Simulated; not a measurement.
Total energies of `CCCCCCCC[Si](C)(C)Cl` from the program at PBE0-D4/def2-SVP, gas phase (1 Eh = 27.2114 eV = 2625.5 kJ/mol). The reference geometry is relaxed at PBE-D4/def2-SVP.

| state | geometry | energy (Eh) |
| --- | --- | --- |
| charge 0 singlet | reference | -1143.46141 |
| charge 1 doublet | reference | -1143.11152 |
| charge -1 doublet | reference | -1143.37066 |
| free C atom (triplet) | – | -37.76066 |
| free Si atom (triplet) | – | -289.15194 |
| free Cl atom (doublet) | – | -459.83853 |
| free H atom (doublet) | – | -0.50029 |

(1) Work out the vertical ionisation energy to the doublet.

(2) Work out the vertical electron affinity, to the doublet.

(3) Give the fundamental gap IE − EA, the Mulliken electronegativity (IE + EA)/2 and the hardness (IE − EA)/2.

(4) What is the binding energy per atom against free atoms?

(1) E(charge 1 doublet) − E(charge 0 singlet) = -1143.11152 − (-1143.46141) = 0.34989 Eh = 9.52 eV. For comparison, −ε of the highest occupied level is 7.93 eV at this level, 1.59 eV less.

(2) E(charge 0 singlet) − E(charge -1 doublet) = -1143.46141 − (-1143.37066) = -0.09075 Eh = -2.47 eV; negative, so the extra electron isn't bound. The basis lacks diffuse functions, which makes affinities too small.

(3) From the values in Eh: IE − EA = 0.34989 − (-0.09075) = 0.44064 Eh = 11.99 eV; (IE + EA)/2 = 3.53 eV; (IE − EA)/2 = 6.00 eV. The HOMO–LUMO gap of the same run is 9.32 eV, 2.67 eV smaller than the fundamental gap.

(4) Atoms: 10 × (-37.76066) + 1 × (-289.15194) + 1 × (-459.83853) + 23 × (-0.50029) = -1138.10374 Eh. Binding: -1138.10374 − (-1143.46141) = 5.35767 Eh = 145.79 eV, or 4.17 eV for each of 35 atoms (no zero-point energy, no counterpoise term).

At PBE0-D4/def2-SVP the highest occupied level of the charge -1 doublet lies above zero (up to 3.61 eV). By energy differences it is unbound by 2.47 eV (vertical, against the charge 0 singlet, at PBE0-D4/def2-SVP) and held by the finite basis.

Timing: 3 timed runs behind this (PBE0-D4/def2-SVP single point; inputs of 35 atoms) took 13 to 42 s of wall time each, on 4 threads of Arm Neoverse V1. Launch command: `dft run in.yaml --threads 4 --pin off --events-out ev --progress --plain --max-ram 6963MiB`. The hosts were shared with other jobs. The program was a development build.
